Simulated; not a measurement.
Ionisation ladder of promethium, from Pm to Pm21+. Each ion is in the ground configuration listed by NIST, and IE = E(next ion) - E(this ion). All-electron calculation, non-relativistic Kohn-Sham, LDA (Slater exchange, Perdew-Wang correlation), spin-unpolarised, spherical densities, point nucleus; relativity is left out, which matters for an element this heavy. Program: a radial shooting solver on a logarithmic mesh with Libxc functionals.

species          configuration  IE, Delta-SCF (eV)  <r> HOMO (bohr)  IE, NIST (eV)       kind  error (eV)
Pm                [Xe] 4f5 6s2               5.730             4.55          5.582       exp.      +0.148
Pm+               [Xe] 4f5 6s1              10.518             4.12          10.94  semi-emp.      -0.420
Pm2+                  [Xe] 4f5              26.772            0.972           22.4  semi-emp.      +4.332
Pm3+                  [Xe] 4f4              45.524            0.894           41.2  semi-emp.      +4.354
Pm4+                  [Xe] 4f3              69.943            0.839              -                      -
Pm5+     [Kr] 4d10 4f3 5s2 5p5              83.965            0.826             85     theory      -1.035
Pm6+     [Kr] 4d10 4f3 5s2 5p4              98.454            0.814            101     theory      -2.546
Pm7+     [Kr] 4d10 4f3 5s2 5p3              113.37            0.802            116     theory        -2.6
Pm8+     [Kr] 4d10 4f3 5s2 5p2              128.65             1.44            138     theory        -9.3
Pm9+     [Kr] 4d10 4f3 5s2 5p1              144.25             1.41            155     theory       -10.7
Pm10+        [Kr] 4d10 4f3 5s2              172.72            0.769            174     theory        -1.3
Pm11+        [Kr] 4d10 4f2 5s2              200.95            0.740            202     theory        -1.1
Pm12+        [Kr] 4d10 4f1 5s2              230.66             1.25            229     theory        +1.7
Pm13+            [Kr] 4d10 5s2              243.67             1.22            248     theory        -4.3
Pm14+            [Kr] 4d10 5s1              261.75             1.20            269     theory        -7.3
Pm15+                [Kr] 4d10              435.44            0.641            430     theory        +5.4
Pm16+                 [Kr] 4d9              469.76            0.633            462     theory        +7.8
Pm17+                 [Kr] 4d8              504.75            0.625            497     theory        +7.8
Pm18+                 [Kr] 4d7              540.41            0.617            534     theory        +6.4
Pm19+                 [Kr] 4d6              576.73            0.610            569     theory        +7.7
Pm20+                 [Kr] 4d5              613.68            0.602            609     theory        +4.7
Pm21+                 [Kr] 4d4              651.27            0.595            651     theory        +0.3

Reference values: NIST Atomic Spectra Database (exp. = measured, semi-emp. = semi-empirical, theory = theoretical value adopted there). Errors are taken from the NIST values before rounding. The ionisation energy per charge of the ion left behind rises most, in proportion, at Pm2+ ([Xe] 4f5), from 5.259 to 8.924 eV. Against the entries that are not theoretical the mean signed error is +7.2 % and the largest +19.3 %. Relativity is left out here, which matters for elements this heavy. Spin polarisation and multiplet splitting are left out, so open shells lie too high by an amount that depends on their filling.

Beside tabulated values, note that spin-unpolarised runs miss the spin-polarisation part of the exchange energy of open shells. No tabulated value is given for the 4+ ions of Nd, Pm and Eu to Yb, where it belongs to another shell than the one emptied here.

Cost: 23 timed runs behind this took 0.08 to 3.5 s of wall time each (median 0.1 s), on one thread (processor not recorded).
